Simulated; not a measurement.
Cf V, 94 electrons, occupied as [Rn] 5f8 (the NIST ground configuration). Method: scalar-relativistic Kohn-Sham, PBEsol, spin-polarised, spherical densities, finite nucleus; open shells are filled with parallel spins first (spin-orbit coupling, left out, can overturn this in heavy ions); Fermi nuclear charge, rms radius 5.84 fm (estimated from 0.836 A^(1/3) + 0.57 fm); computed with a radial shooting solver on a logarithmic mesh with Libxc functionals.

Normalised radial functions P(r) = r R(r), r in bohr:

r,5f down
0.001997,0.0000
0.00315,0.0000
0.00493,0.0000
0.007779,0.0001
0.01227,0.0004
0.01921,0.0021
0.03031,0.0095
0.04782,0.0384
0.07485,0.1264
0.1181,0.3215
0.1863,0.5307
0.2916,0.3836
0.4601,-0.3326
0.7259,-0.9812
1.136,-0.9083
1.793,-0.4575
2.828,-0.1199
4.427,-0.0122
6.984,-0.0002

5f down: eigenvalue -46.786 eV, 1 radial node at r = 0.384 bohr, <r> = 1.09 bohr, 90 % of the charge inside 1.72 bohr.

Time and hardware: the run behind this took 0.33 s (wall time) on one thread (processor not recorded).
